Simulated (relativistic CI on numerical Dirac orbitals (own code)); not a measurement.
# Sensitivity of the levels of Lr⁸⁰⁺ to α and to the nuclear radius

Calculated at this level of theory: Dirac-Coulomb-Breit CI, separate exchange-only KLI orbitals for each configuration, derivatives by finite differences, unscaled Slater integrals, QED left out (own radial code, finite nucleus).

Configurations in the expansion (outside the closed core [Ne]): 3s2 3p6 3d5, 3s2 3p5 3d6, 3s2 3p4 3d7, 3s 3p6 3d6, 3p6 3d7, 3s 3p5 3d7, 3s2 3p6 3d4 4s, 3s2 3p6 3d3 4s2. Levels of other configurations are missing.

With x = (α/α₀)² − 1 an excitation energy changes as ω = ω₀ + qx; K = 2q/ω₀ is the relative enhancement. Terms are leading LS components, so labels can repeat. The field-shift factor is F = δν/δ⟨r²⟩ for the transition from the lowest level.

Lowest level 3s2 3p6 3d5 2D_5/2.

| Level | ω₀ (cm⁻¹) | q (cm⁻¹) | K | F (GHz/fm²) |
| --- | --- | --- | --- | --- |
| 3s2 3p6 3d5 6S_5/2 | 2559808 | 2.835e+06 | 2.22 | 400 |
| 3s2 3p6 3d5 2H_11/2 | 2679029 | 2.768e+06 | 2.07 | 403 |
| 3s2 3p6 3d5 4G_7/2 | 2683935 | 2.81e+06 | 2.09 | 401 |
| 3s2 3p6 3d5 4D_3/2 | 2723242 | 2.838e+06 | 2.08 | 402 |
| 3s2 3p6 3d5 2G_9/2 | 2769670 | 2.799e+06 | 2.02 | 404 |
| 3s2 3p6 3d5 2D_5/2 | 2831034 | 2.82e+06 | 1.99 | 404 |
| 3s2 3p6 3d5 2F_7/2 | 2879788 | 2.817e+06 | 1.96 | 405 |
| 3s2 3p6 3d5 2S_1/2 | 2914746 | 2.858e+06 | 1.96 | 405 |
| 3s2 3p6 3d5 2D_3/2 | 3142067 | 2.869e+06 | 1.83 | 419 |
| 3s2 3p6 3d5 6S_5/2 | 5233146 | 5.67e+06 | 2.17 | 800 |
| 3s2 3p6 3d5 4G_11/2 | 5323422 | 5.61e+06 | 2.11 | 804 |
| 3s2 3p6 3d5 4D_7/2 | 5340373 | 5.651e+06 | 2.12 | 800 |
| 3s2 3p6 3d5 4G_9/2 | 5355863 | 5.627e+06 | 2.1 | 801 |
| 3s2 3p6 3d5 2I_13/2 | 5367762 | 5.573e+06 | 2.08 | 805 |
| 3s2 3p6 3d5 4D_1/2 | 5450758 | 5.683e+06 | 2.09 | 804 |
| 3s2 3p6 3d5 4P_3/2 | 5457649 | 5.677e+06 | 2.08 | 807 |
| 3s2 3p6 3d5 2F_5/2 | 5460382 | 5.654e+06 | 2.07 | 803 |
| 3s2 3p6 3d5 2H_9/2 | 5515189 | 5.639e+06 | 2.04 | 810 |
| 3s2 3p6 3d5 2G_7/2 | 5544192 | 5.63e+06 | 2.03 | 804 |
| 3s2 3p6 3d5 2D_3/2 | 5577361 | 5.648e+06 | 2.03 | 800 |
| 3s2 3p6 3d5 4F_5/2 | 5592172 | 5.675e+06 | 2.03 | 811 |
| 3s2 3p6 3d5 2G_7/2 | 5660340 | 5.647e+06 | 2 | 811 |
| 3s2 3p6 3d5 4P_1/2 | 5673083 | 5.676e+06 | 2 | 808 |

At this charge energies of transitions that change n are usually good to better than 1 %, and those within a shell (Δn = 0) to a few per cent.
